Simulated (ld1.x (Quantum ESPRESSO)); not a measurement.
Configuration tests for Cf (Z = 98) (TM)

ld1.x (Quantum ESPRESSO) 7.5 input, shortened:

```
&input
   title='Cf', zed=98., rel=2, dft='PBE', iswitch=3,
   config='[Rn] 5f10 6d0.5 7s1.5 7p0', rel_dist='average'
 /
 &inputp
   pseudotype=2, tm=.true., lloc=-1, rcloc=3.15,
   nlcc=.true., rcore=0.95
 /
4
7S  1  0   1.50   0.00  3.00  3.00  0.0
7P  2  1   0.00   0.00  4.20  4.20  0.0
6D  3  2   0.50   0.00  4.20  4.20  0.0
5F  4  3  10.00   0.00  1.05  1.05  0.0
 &test
   configts(1)='5f10 6d0.5 7s1.5 7p0'
 /
```

Open shells are filled in proportion to 2j + 1 (rel_dist='average').

Energies are relative to the spin-unpolarised reference configuration 5f10 6d0.5 7s1.5 7p0; without spin polarisation the order of configurations can differ from experiment. Not all tests gave a result: 2 of 7 tests not solved or not reliable. Left out of the table: 5f9 6d1 7s1 7p0 (solver errors, printed error +51 meV); 5f9 6d1 7s2 7p0 (solver errors, printed error -1212 eV).

```json
{"valence configuration": "5f10 6d0 7s1 7p0", "charge": "+1", "ΔE all-electron (eV)": "5.022", "error AE − PS (meV)": "+0.4"}
{"valence configuration": "5f10 6d0 7s0 7p0", "charge": "+2", "ΔE all-electron (eV)": "17.365", "error AE − PS (meV)": "-79"}
{"valence configuration": "5f10 6d1 7s1 7p0", "charge": "0", "ΔE all-electron (eV)": "1.594", "error AE − PS (meV)": "-0.2"}
{"valence configuration": "5f10 6d1 7s0 7p0", "charge": "+1", "ΔE all-electron (eV)": "7.974", "error AE − PS (meV)": "-14"}
```

**Question.** What are ΔE and the potential's error for 5f10 6d0 7s2 7p0?

**Answer.** ΔE = -1.594 eV all-electron; the error (AE − PS) is -0.1 meV.

Time and hardware: the run behind this needed 4.7 s of wall time on one thread (processor not recorded).
